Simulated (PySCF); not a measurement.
How PBE and CAM-B3LYP compare on the HOMO–LUMO gap of the Kohn–Sham levels of molecules with a metal or metalloid centre.

Values in eV, from PySCF. Where two bases are given, the first is that of PBE. CAM-B3LYP is a level with its own limits.

| system | basis | PBE | CAM-B3LYP | PBE − CAM-B3LYP |
|---|---|---|---|---|
| La(Cl)3 singlet | def2-TZVP | 3.97 | 8.09 | -4.13 |
| Sn(Br)2 singlet | def2-TZVP | 2.83 | 6.54 | -3.71 |
| In(OMe)(NH2)2 singlet | def2-TZVP | 3.62 | 8.28 | -4.66 |
| [SiH3][SiH2][Si](Cl)(Cl)Cl singlet | def2-TZVP | 5.45 | 9.76 | -4.32 |
| Ga2(mu-F)2(F)4 singlet | def2-TZVP | 6.28 | 11.93 | -5.65 |
| Si(Me)(OH)2(nBu) singlet | def2-SVP | 6.43 | 10.91 | -4.47 |
| Be(OH)(SiMe3) singlet | def2-TZVP | 5.24 | 9.20 | -3.96 |
| F[Si](F)(F)[CH2][Ge]([Cl])([Cl])[Cl] singlet | def2-TZVP | 5.39 | 10.24 | -4.85 |
| B(OH)(OMe)(OSiMe3) singlet | def2-SVP | 7.10 | 11.68 | -4.58 |
| Si(OH)(OEt)2(NH2) singlet | def2-SVP | 6.14 | 10.93 | -4.80 |
| Si(Cl)2(I)(OH) singlet | def2-TZVP | 4.89 | 9.24 | -4.35 |
| Bi(Et)(SiH3)2 singlet | def2-TZVP | 4.58 | 8.30 | -3.72 |
| Te(Et)(SiH3) singlet | def2-TZVP | 3.56 | 7.57 | -4.01 |
| Si(H)(F)2(OH) singlet | def2-TZVP | 8.09 | 13.19 | -5.10 |
| Sn(GeH3)3(NMe2) singlet | def2-SVP | 2.95 | 7.19 | -4.24 |
| Si(Me)(OH)(SeH)2 singlet | def2-TZVP | 4.62 | 8.89 | -4.28 |
| F[Si](F)(F)C[CH2][Ge]([Cl])([Cl])[Cl] singlet | def2-TZVP | 5.34 | 9.98 | -4.64 |
| Si(Me)(OMe)(SH)2 singlet | def2-TZVP | 5.31 | 9.77 | -4.47 |
| F[SiH2][SeH] singlet | def2-TZVP | 4.76 | 9.14 | -4.39 |
| CC[SiH2][SiH2]C(=O)O singlet | def2-SVP | 4.47 | 9.53 | -5.06 |
| C=Cc1ccc([SeH])s1 singlet | def2-TZVP | 2.84 | 6.66 | -3.82 |
| C[Si](C)(C)[SiH2]Cl singlet | def2-SVP | 5.59 | 10.05 | -4.46 |
| Oc1cccc(O[SiH3])c1 singlet | def2-SVP | 4.42 | 8.71 | -4.29 |
| [SiH3]c1cccc([SeH])c1 singlet | def2-TZVP | 3.68 | 7.79 | -4.11 |

Task: What do these rows say about the size and sign of the difference from CAM-B3LYP?

Result: The mean difference from CAM-B3LYP is -4.42 eV (median -4.37) and the mean absolute one 4.42 eV (median 4.37); PBE lies above in 0 and below in 24 of 24 cases. It is closest for Sn(Br)2 singlet (-3.71), Bi(Et)(SiH3)2 singlet (-3.72), C=Cc1ccc([SeH])s1 singlet (-3.82) and furthest off for Ga2(mu-F)2(F)4 singlet (-5.65), Si(H)(F)2(OH) singlet (-5.10), CC[SiH2][SiH2]C(=O)O singlet (-5.06).
